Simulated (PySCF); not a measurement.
**Peak assignment**

Geometry:
```json
{"atom": "C1", "x (Å)": "-1.795", "y (Å)": "2.074", "z (Å)": "-0.555"}
{"atom": "C2", "x (Å)": "-1.564", "y (Å)": "1.053", "z (Å)": "0.024"}
{"atom": "C3", "x (Å)": "-1.258", "y (Å)": "-0.199", "z (Å)": "0.693"}
{"atom": "C4", "x (Å)": "-0.177", "y (Å)": "-0.933", "z (Å)": "-0.065"}
{"atom": "C5", "x (Å)": "-0.460", "y (Å)": "-1.757", "z (Å)": "-1.059"}
{"atom": "C6", "x (Å)": "1.239", "y (Å)": "-0.652", "z (Å)": "0.358"}
{"atom": "C7", "x (Å)": "1.612", "y (Å)": "0.820", "z (Å)": "0.220"}
{"atom": "F8", "x (Å)": "2.963", "y (Å)": "0.961", "z (Å)": "0.193"}
{"atom": "F9", "x (Å)": "1.192", "y (Å)": "1.542", "z (Å)": "1.287"}
{"atom": "H10", "x (Å)": "-2.012", "y (Å)": "2.978", "z (Å)": "-1.041"}
{"atom": "H11", "x (Å)": "-0.935", "y (Å)": "0.020", "z (Å)": "1.713"}
{"atom": "H12", "x (Å)": "-2.167", "y (Å)": "-0.804", "z (Å)": "0.733"}
{"atom": "H13", "x (Å)": "0.307", "y (Å)": "-2.263", "z (Å)": "-1.619"}
{"atom": "H14", "x (Å)": "-1.476", "y (Å)": "-1.959", "z (Å)": "-1.354"}
{"atom": "H15", "x (Å)": "1.936", "y (Å)": "-1.224", "z (Å)": "-0.256"}
{"atom": "H16", "x (Å)": "1.385", "y (Å)": "-0.937", "z (Å)": "1.405"}
{"atom": "H17", "x (Å)": "1.204", "y (Å)": "1.291", "z (Å)": "-0.687"}
```

PySCF calculation with shielding tensors at PBE0/pcSseg-1 (GIAO) and structure optimised with GFN2-xTB; in vacuum, equivalent nuclei averaged, non-relativistic, a single conformation.

Chemical shifts δ = σref − σ; 13C (σref 186.93) and 1H (σref 31.72) vs TMS, all at this level.

Q: Assign these signals to the numbered atoms. 13C{1H} NMR (computed): δ 149.0 (C), 124.9 (CH2), 123.8 (CH), 87.8 (C), 76.9 (CH), 50.6 (CH2), 27.1 (CH2).

A: 
149.0 → C4, fully substituted alkene carbon: as expected for a trigonal carbon in a double bond
124.9 → C5, terminal =CH2 carbon: the olefinic region
123.8 → C7, sp3 CH bonded to 2 F: 2 electronegative neighbours deshield it
87.8 → C2, alkyne carbon: the triple bond shields along its axis, which puts it between sp3 and sp2 carbons
76.9 → C1, terminal alkyne carbon: sp carbons lie upfield of alkene carbons because the cylindrical π system leaves one tensor component strongly shielded
50.6 → C6, allylic sp3 CH2: saturated and bonded to C and H only
27.1 → C3, allylic sp3 CH2

C5 and C7 lie closer than the usual error of such a calculation, so a measured spectrum could show them in the other order.

Q: Assign these signals to the numbered atoms. 1H NMR (500 MHz, computed): δ 6.55 (m, 1H), 5.47 (m, 1H), 5.42 (m, 1H), 3.04 (d, 2H), 2.77 (m, 2H), 1.52 (t, 1H).

A: 
6.55 → H17, hydrogen on an sp3 CH bonded to 2 F: its carbon carries F, hence the downfield position
5.47 → H13, hydrogen on a terminal =CH2 carbon: a vinylic proton, deshielded by the sp2 carbon and the C=C anisotropy
5.42 → H14, hydrogen on a terminal =CH2 carbon
3.04 → H11/H12, hydrogen on an allylic sp3 CH2: allylic position
2.77 → H15/H16, hydrogen on an allylic sp3 CH2
1.52 → H10, hydrogen on a terminal alkyne carbon: it lies on the axis of the triple bond, in its shielding cone

H13 and H14 lie closer than the usual error of such a calculation, so a measured spectrum could show them in the other order.

Splittings by 19F in the carbon and heteronuclear signals aren't shown, as no couplings were computed. Shifts are as computed. Against solution values, carbons near 30 ppm lie about +3 ppm off and those near 130 ppm about +5 ppm. Of 1309 compounds with measured shifts, 239 miss one by over three times the rms of a fit or turn the order of signals round; such compounds aren't used in these exercises. Multiplicities follow the n + 1 count of equivalent neighbours, as no J values were calculated; m marks all less simple cases, F and P coupling included.

Cost: the PBE0/pcSseg-1 NMR shielding run behind this (17 atoms in its input) took 60 s of wall time on one thread of Arm Neoverse N1, with a peak memory of 0.85 GiB. The host was shared with other jobs, which can slow a run.
